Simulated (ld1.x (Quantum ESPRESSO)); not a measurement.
Results of a calculation; reference values are marked as such.
# Hardness and transferability of assorted potentials

Generated with ld1.x 7.5 (TM, RRKJ, ultrasoft, PAW), atompaw 4.2 or ONCVPSP 4.0.1. The cutoff is in Ry: for ld1.x and atompaw files where the sum of valence levels is converged to 10 mRy in a Bessel basis, for ONCV files where the hardest occupied wave has 1 mHa per electron of residual kinetic energy. The error is the largest all-electron minus pseudo excitation energy over each file’s own four to seven test configurations (ionisations up to +4, promotions, holes and added fractions of an electron), all of which were solved. The labels leave out finer settings (local radius, basis sizes, second energies), which also bear on the numbers. Spin-polarised tests are not counted. The rows are a selection from randomly drawn settings: files with unsolved tests, undetermined cutoffs or missed reference levels are left out.

A true bound ghost makes a file unfit for plane-wave use even where its test errors are small: the radial tests pick states by their node count and pass the ghost by.

| element | potential | cutoff (Ry) | largest error (meV) | bound ghosts |
| --- | --- | --- | --- | --- |
| N | RRKJ, PBE, non-relativistic, rc 0.90/1.46 (sp), local smoothed, core correction yes, reference 2s2 2p2 | 80 | +807 | s |
| Mg | TM, PBE, non-relativistic, rc 2.05/2.65 (sp), local p, core correction yes, reference 3s1 3p0 | 6 | +7.0 | none |
| K | TM, LDA (PZ), scalar-relativistic, rc 3.40/3.55/3.80 (spd), local s, core correction no, reference 4s1 4p0 | 6 | +55 | none |
| Nb | PAW, LDA (PZ), scalar-relativistic, rc 2.30/2.20/2.35 (spd), local smoothed, core correction yes, reference 4s2 4p6 4d4 5s1 5p0 | 18 | -8.2 | none |
| Ba | ultrasoft, revPBE, scalar-relativistic, rc 2.70/3.75/3.65 (spd), local smoothed, core correction no, reference 5s2 5p6 5d0 6s0 6p0 | 8 | +149 | none |

Fill in the row for Ra: TM, Wu–Cohen, scalar-relativistic, rc 4.05/4.20/4.20 (spd), local smoothed, core correction yes, reference 6d0 7s0.5 7p0.

cutoff 6 Ry, largest error -79 meV, bound ghosts: p.

Cost: 6 timed runs behind this needed 0.65 to 2.7 s of wall time each (median 1.5 s), on one thread (processor not recorded).
